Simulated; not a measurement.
Ionisation ladder of neon, from Ne to Ne9+. Each ion is in the ground configuration listed by NIST, and IE = E(next ion) - E(this ion), with E = 0 for the bare nucleus. All-electron calculation, Dirac Kohn-Sham, PBE, spin-unpolarised, spherical densities, finite nucleus; open shells fill j = l - 1/2 first; Fermi nuclear charge, rms radius 3.0055 fm. Program: a radial shooting solver on a logarithmic mesh with Libxc functionals.

| species | configuration | E (hartree) | IE, Delta-SCF (eV) | IE, NIST (eV) | kind | error (eV) |
|---|---|---|---|---|---|---|
| Ne | [Ne] | -129.01345 | 22.436 | 21.565 | exp. | +0.871 |
| Ne+ | [He] 2s2 2p5 | -128.18895 | 43.217 | 40.963 | exp. | +2.254 |
| Ne2+ | [He] 2s2 2p4 | -126.60075 | 67.366 | 63.423 | exp. | +3.943 |
| Ne3+ | [He] 2s2 2p3 | -124.12510 | 94.549 | 97.190 | semi-emp. | -2.641 |
| Ne4+ | [He] 2s2 2p2 | -120.65049 | 124.71 | 126.25 | exp. | -1.5 |
| Ne5+ | [He] 2s2 2p1 | -116.06736 | 157.25 | 157.93 | exp. | -0.7 |
| Ne6+ | [He] 2s2 | -110.28849 | 207.75 | 207.27 | exp. | +0.5 |
| Ne7+ | [He] 2s1 | -102.65393 | 237.81 | 239.10 | semi-emp. | -1.3 |
| Ne8+ | [He] | -93.91468 | 1208.6 | 1195.8 | theory | +12.7 |
| Ne9+ | 1s1 | -49.50105 | 1347.0 | 1362.2 | theory | -15.2 |

Reference values: NIST Atomic Spectra Database (exp. = measured, semi-emp. = semi-empirical, theory = theoretical value adopted there). The ionisation energy per charge of the ion left behind rises most, in proportion, at Ne8+ ([He]), from 29.726 to 134.28 eV. Against the entries that are not theoretical the mean signed error is +1.4 % and the largest +6.2 %. Spin polarisation and multiplet splitting are left out, so open shells lie too high by an amount that depends on their filling.

Beside tabulated values, note that spin-unpolarised runs miss the spin-polarisation part of the exchange energy of open shells.

Timing: 10 timed runs behind this took 0.03 to 5 s of wall time each (median 0.05 s), on one thread (processor not recorded).
